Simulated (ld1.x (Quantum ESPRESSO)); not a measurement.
**Configuration tests for Tc (Z = 43) (ultrasoft)**

| Property | Result |
| --- | --- |
| Element | technetium |
| Generator | ld1.x (Quantum ESPRESSO) 7.5 |
| Type | ultrasoft |
| Functional | LDA (PZ) |
| Relativity | fully relativistic |
| Frozen core | [Ar] 3d10 4s2 |
| Valence charge | 13 |
| Reference configuration | 4p6 4d5 5s2 5p0 |
| Partial waves | 5s (bound): rcut 2.35, rcutus 2.95 bohr; 5s channel at 2.9 Ry: rcut 2.35, rcutus 2.95 bohr; 4p (bound): rcut 1.55, rcutus 1.70 bohr; 5p (bound, empty): rcut 1.55, rcutus 1.70 bohr; 4d (bound): rcut 1.05, rcutus 1.20 bohr; 4d channel at 2.5 Ry: rcut 1.05, rcutus 1.20 bohr; 4f channel at 0.3 Ry: rcut 2.15, rcutus 2.85 bohr |
| Local potential | all-electron potential smoothed inside 1.20 bohr (lloc = -1) |
| Core correction | Bessel-smoothed model core, default radius (core density twice the valence density) |
| Augmentation charge | built from norm-conserving waves at rcut, not smoothed further |

Open shells are filled in proportion to 2j + 1 (rel_dist='average').

Energies are relative to the spin-unpolarised reference configuration 4p6 4d5 5s2 5p0; without spin polarisation the order of configurations can differ from experiment. Not all tests gave a result: test run stopped at test 4 of 7 (negative rho).

Its overlap operator is not positive definite in a basis up to 400 Ry (lowest eigenvalue s -0.30), so the file is unfit for use: the generalised eigenproblem breaks down once the basis is large enough, and its test numbers describe a broken file.

| valence configuration | charge | ΔE all-electron (eV) | error AE − PS (meV) |
| --- | --- | --- | --- |
| 4p6 4d5 5s1 5p0 | +1 | 8.432 | -4.5 |
| 4p6 4d5 5s0 5p0 | +2 | 23.634 | -28 |
| 4p6 4d4 5s0 5p0 | +3 | 52.559 | +47 |

Levels in the configuration 4p6 4d4 5s0 5p0:

```json
{"level": "4p j=1/2", "all-electron (eV)": "-77.561", "pseudo (eV)": "-77.398"}
{"level": "4p j=3/2", "all-electron (eV)": "-74.496", "pseudo (eV)": "-74.343"}
{"level": "4d j=3/2", "all-electron (eV)": "-35.567", "pseudo (eV)": "-35.484"}
{"level": "4d j=5/2", "all-electron (eV)": "-35.216", "pseudo (eV)": "-35.137"}
```

A Bessel basis up to 400 Ry misses an occupied level by 1.04 Ry, so cutoffs and ghosts were not judged.

The run behind this took 2.2 s of wall time on one thread (processor not recorded).
